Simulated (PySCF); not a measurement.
Here is a job for PySCF.
```python
from pyscf import gto, scf
from pyscf.geomopt import geometric_solver

mol = gto.Mole()
mol.atom = '''
    Te    0.00315573   -0.02623333   -0.65430625
    Cl   -0.15128860   -0.13917259    1.86826366
'''
mol.basis = 'def2-svp'
mol.ecp = {'Te': 'def2-svp'}
mol.spin = 1
mol.verbose = 3
mol.build()

def method(m):
    mf = scf.UHF(m)
    return mf

conv, mol_eq = geometric_solver.kernel(method(mol), maxsteps=100)
print('optimisation converged:', conv)
print(mol_eq.tostring(format='xyz'))
mf = method(mol_eq)
mf.kernel()
```

### Question
What does this run give for the number of basis functions, Mulliken (on the basis functions themselves) charges in atom order, nuclear repulsion energy?

### Answer

The number of basis functions comes out as 44, the Mulliken (on the basis functions themselves) charges in atom order comes out as Te1 0.32, Cl2 -0.32 and the nuclear repulsion energy is 91.3170 Eh.

These values belong to the state on which the SCF converged, which isn't shown to be the lowest.
